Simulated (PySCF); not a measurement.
Cl$_{4}$SW, triplet, geometry from GFN2-xTB (such geometries of metal compounds can be far from the true shape) (the multiplicity is a formal guess) (core potentials on W); DF-HF/def2-SV(P) run with PySCF.

A correct input:

The PySCF input:
```python
from pyscf import gto, scf

mol = gto.M(
    atom='''
W     0.000372   -0.000160    0.000395
S     1.597695   -0.688987    1.694562
Cl   -1.520087    0.655519   -1.612248
Cl    0.335022    2.121083    0.557249
Cl    1.258392   -0.948693   -1.561470
Cl   -1.578661   -1.178752    1.019869
''',
    basis='def2-sv(p)',
    ecp={'W': 'def2-sv(p)'},
    charge=0,
    spin=2,
    verbose=4,
)

mf = scf.UHF(mol)
mf = mf.density_fit(auxbasis='def2-universal-jkfit')
mf.kernel()
mf.analyze()
```

It converges to -2301.28659 Eh.

Edit:
```diff
     spin=2,
+    max_memory=4,
 )
```

### Question
Predict the outcome of the edited job.

### Answer
max_memory was typed in GB, but PySCF reads MB. The program accepts it and gives the same energy as the correct input, -2301.28659 Eh, so here the slip does no harm.

Edit:
```diff
 ''',
-    basis='def2-sv(p)',
-    ecp={'W': 'def2-sv(p)'},
+    basis='6-311g**',
     charge=0,
```

### Question
What does the program do after this edit?

### Answer
6-311G** has no functions for one of the elements. The program stops before any SCF cycle: `pyscf.lib.exceptions.BasisNotFoundError: Basis set not found for W in 6-311g**`.

Edit:
```diff
 mf = mf.density_fit(auxbasis='def2-universal-jkfit')
-mf.kernel()
-mf.analyze()
+mf.kernel
+print('E =', mf.e_tot)
```

### Question
What does the program do after this edit?

### Answer
mf.kernel was named but not called. No SCF is run; the script ends without an error and prints an energy of 0.

Edit:
```diff
     atom='''
-W     0.000372   -0.000160    0.000395
-S     1.597695   -0.688987    1.694562
-Cl   -1.520087    0.655519   -1.612248
-Cl    0.335022    2.121083    0.557249
-Cl    1.258392   -0.948693   -1.561470
-Cl   -1.578661   -1.178752    1.019869
+W     0.00037218   -0.00016050    0.00039474
+S     1.59769516   -0.68898674    1.69456177
+Cl   -1.52008681    0.65551908   -1.61224811
+Cl    0.33502183    2.12108283    0.55724884
+CI    1.25839237   -0.94869325   -1.56146984
+Cl   -1.57866055   -1.17875192    1.01986914
 ''',
```

### Question
What does the program do after this edit?

### Answer
The element symbol of atom 5 was typed as CI. The program stops before any SCF cycle: `RuntimeError: Unsupported atom symbol CI`.
